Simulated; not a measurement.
Isolated molecules relaxed with PBE0-D4/def2-TZVP; ΔE leaves out vibrations. CCSD(T)/CBS adds triple-zeta CCSD(T) − MP2 to the extrapolated MP2 energy (def2 sets, frozen cores). This one scheme is used for every species. Functionals use def2-TZVPP. HSE06 is defined as in plane-wave codes. Scalar relativity is left out up to krypton. Each species was taken in one conformer, which may not be the lowest.

Consider the ligand exchange at a Zn–N bond: `C[N](C)[Zn][NH2]` + NH₃ → `[NH2][Zn][NH2]` + dimethylamine.

`C[N](C)[Zn][NH2]`:

Cartesian coordinates in Å:
```
C -0.008 -1.706 -0.347
N -0.299 -0.335 -0.029
C -1.700 -0.113 0.199
Zn 0.953 0.959 0.071
N 2.299 2.167 0.142
H -0.535 -2.038 -1.257
H -0.312 -2.390 0.463
H 1.061 -1.860 -0.517
H -2.307 -0.369 -0.685
H -1.904 0.933 0.440
H -2.083 -0.722 1.034
H 2.314 2.899 -0.553
H 2.522 2.574 1.039
```

NH₃:

Z-matrix (Å, degrees):
```
N
H 1 1.013
H 1 1.013 2 107.1
H 1 1.013 2 107.1 3 -114.5
```

`[NH2][Zn][NH2]`:

```xyz
7

N    -0.571    1.497    0.851
Zn   -0.044    0.003   -0.027
N     0.325   -1.479   -1.000
H    -0.161    1.682    1.755
H    -0.601    2.363    0.333
H    -0.238   -2.302   -0.838
H     1.290   -1.765   -1.075
```

`CNC`:

```xyz
10

C    -0.448   -0.687   -0.888
N     0.565   -0.418    0.107
C     0.389    0.864    0.751
H    -0.306   -1.687   -1.303
H    -0.350    0.029   -1.710
H    -1.481   -0.613   -0.508
H     0.567   -1.153    0.802
H     0.531    1.662    0.016
H     1.141    0.996    1.531
H    -0.608    1.006    1.202
```

Is it downhill or uphill in electronic energy at CCSD(T)/CBS, and by how much? (An estimate is asked.)

Computed: Downhill: ΔE = -2.2 kcal/mol.

What do these levels give: HSE06-D4, PBE, RPA@PBE/def2-TZVPP, CCSD/def2-SVP, CCSD/def2-TZVPP, MP2/def2-QZVPP? (An estimate is asked.)

The program gave: HSE06-D4 -2.1, PBE -2.5, RPA@PBE/def2-TZVPP -1.5, CCSD/def2-SVP 0.0, CCSD/def2-TZVPP -2.2, MP2/def2-QZVPP -1.7 kcal/mol.

Largest T1 diagnostic among the species: 0.015.

Leaving LDA and LC-ωPBE aside and taking each functional with its dispersion term where it has one, the values, not all of them listed here, spread over 1.2 kcal/mol, from B2PLYP to revPBE-D4. LDA lies +1.1 kcal/mol from PBE without D4. At CCSD(T), def2-SVP lies +2.7 kcal/mol from the extrapolated value and def2-TZVPP +0.5 kcal/mol. The D4 term adds +1.4 kcal/mol with B3LYP and +0.8 kcal/mol with PBE0; it sums over pairs of atoms, weighted by their polarisabilities, and B3LYP, whose exchange is more repulsive, gets the larger term.

B3LYP here is the variant with VWN-RPA as its local correlation; programs differ in this.

Wall times of runs on species here (4 to 13 atoms): CCSD(T)/def2-SVP single point (2 runs), 0.51 to 1.4 s each on 2 threads; revPBE-D4/def2-TZVPP single point (4 runs), 0.56 to 4.1 s each on 2 to 4 threads; PBE0-D4/def2-TZVPP single point (4 runs), 0.46 to 6.5 s each on 2 to 4 threads; CCSD(T)/def2-QZVPP single point, 10 s on 2 threads; CCSD(T)/def2-TZVPP single point (2 runs), 1.6 to 26 s each on 2 threads; PBE0-D4/def2-TZVP vibrational analysis (4 runs), 7.5 s to 5.4 min each on 2 to 4 threads. They ran on AMD EPYC 7R13 or Arm Neoverse V1 (where recorded). Some hosts were shared, so the times are rough. The program was a development build.
